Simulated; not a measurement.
Reaction (redistribution): `C[BH][GeH2][F]` + `Cl[SiH](Cl)[O][GeH3]` → `C[BH][GeH2][Cl]` + `F[SiH](Cl)[O][GeH3]`

Isolated molecules relaxed with PBE0-D4/def2-TZVP; ΔE leaves out vibrations. CCSD(T)/CBS adds triple-zeta CCSD(T) − MP2 to the extrapolated MP2 energy (def2 sets, frozen cores). Functionals use def2-TZVPP. For Ge outer-core shells are correlated without core-valence functions, which leaves a few kJ/mol of doubt a bond. Scalar relativity is left out up to krypton. Each species was taken in one conformer, which may not be the lowest.

```json
{"level": "PBE0-D4", "ΔE (kcal/mol)": "-17.2"}
{"level": "SCS-MP2/def2-TZVPP", "ΔE (kcal/mol)": "-17.8"}
{"level": "CCSD/def2-TZVPP", "ΔE (kcal/mol)": "-18.6"}
{"level": "HF/CBS(def2)", "ΔE (kcal/mol)": "-19.4"}
```

Problem. What does CCSD(T)/CBS give? (Best estimate.)

Solution. The calculation gave: -18.1 kcal/mol. The listed levels differ from it by 0.9, 0.3, -0.5, -1.3 kcal/mol.

Largest T1 diagnostic among the species: 0.012.

From PBE to PBE0 (25 % exact exchange), in def2-TZVPP and without D4, ΔE moves by −1.1 kcal/mol. In def2-TZVPP, CCSD(T) changes the Hartree–Fock value by +1.2 kcal/mol (the triples alone add +0.3 kcal/mol) and MP2 changes it by +1.4 kcal/mol.

CCSD(T)/CBS has its own doubt, a few kJ/mol and more with outer-core shells, so smaller differences from it don't rank the levels.

Wall times of runs on species here (9 to 10 atoms): PBE0-D4/def2-TZVPP single point (4 runs), 2.4 to 4.2 s each; PBE0-D4/def2-TZVP relaxation (4 runs), 19 to 35 s each; PBE0-D4/def2-TZVP vibrational analysis (2 runs), 2.3 to 2.5 min each; CCSD(T)/def2-TZVPP single point (4 runs), 1.9 to 3.6 min each. They ran on 4 threads of various AMD EPYC and Arm Neoverse processors. The hosts were shared, and the program was a development build.
